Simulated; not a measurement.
One change: `SC1C=N1` becomes `[GeH3][CH]1C=N1`.

PBE0-D4/def2-TZVP geometries, multiplicity 1. Each molecule was computed in one conformer, which needn't be the lowest.

Scalar relativity is left out up to krypton.

```json
{"property": "LUMO energy (ωB97M-V/def2-TZVPP) / eV", "`SC1C=N1`": "1.32"}
{"property": "size of the dipole moment (ωB97M-V/def2-TZVPP) / D", "`SC1C=N1`": "1.74"}
{"property": "HOMO energy (B3LYP/def2-TZVPP) / eV", "`SC1C=N1`": "-6.88"}
{"property": "HOMO energy (PBE0/def2-TZVPP) / eV", "`SC1C=N1`": "-7.11"}
{"property": "size of the dipole moment (PBE/def2-TZVPP) / D", "`SC1C=N1`": "1.66"}
{"property": "HOMO–LUMO gap (PBE0/def2-TZVPP) / eV", "`SC1C=N1`": "6.15"}
```

(1) What does the change do to each property? (An estimate is asked.)

Results:

(1) The program gave:
| property | `[GeH3][CH]1C=N1` | shift |
| --- | --- | --- |
| LUMO energy (ωB97M-V/def2-TZVPP) / eV | 1.47 | 0.15 |
| size of the dipole moment (ωB97M-V/def2-TZVPP) / D | 2.12 | 0.38 |
| HOMO energy (B3LYP/def2-TZVPP) / eV | -7.72 | -0.84 |
| HOMO energy (PBE0/def2-TZVPP) / eV | -7.93 | -0.82 |
| size of the dipole moment (PBE/def2-TZVPP) / D | 2.02 | 0.36 |
| HOMO–LUMO gap (PBE0/def2-TZVPP) / eV | 7.15 | 1.00 |

With PBE0 the HOMO falls by 0.82 eV and the LUMO rises by 0.19 eV, so the gap widens by about 1.01 eV. PBE moves the HOMO by -0.78 eV and ωB97M-V by -0.83 eV. The zero-point energy changes by 35.7 kJ/mol with +6 modes. Dipoles are sizes alone; their direction can turn.

B3LYP here is the variant with VWN-RPA as its local correlation; programs differ in this.

Positive LUMOs are unbound, so they and the gaps depend on the basis.

Wall-clock times of runs on species here (7 to 9 atoms): PBE0-D4/def2-TZVPP single point (2 runs), 2.3 to 3.9 s each; B97M-V/def2-TZVPP single point (2 runs), 8 to 14 s each; wB97M-V/def2-TZVPP single point (2 runs), 9 to 17 s each; PBE0-D4/def2-TZVP relaxation (2 runs), 18 to 54 s each; PBE0-D4/def2-TZVP vibrational analysis (2 runs), 76 s to 3 min each. They ran on 2 threads of Arm Neoverse V1. The hosts were shared, and the program was a development build.
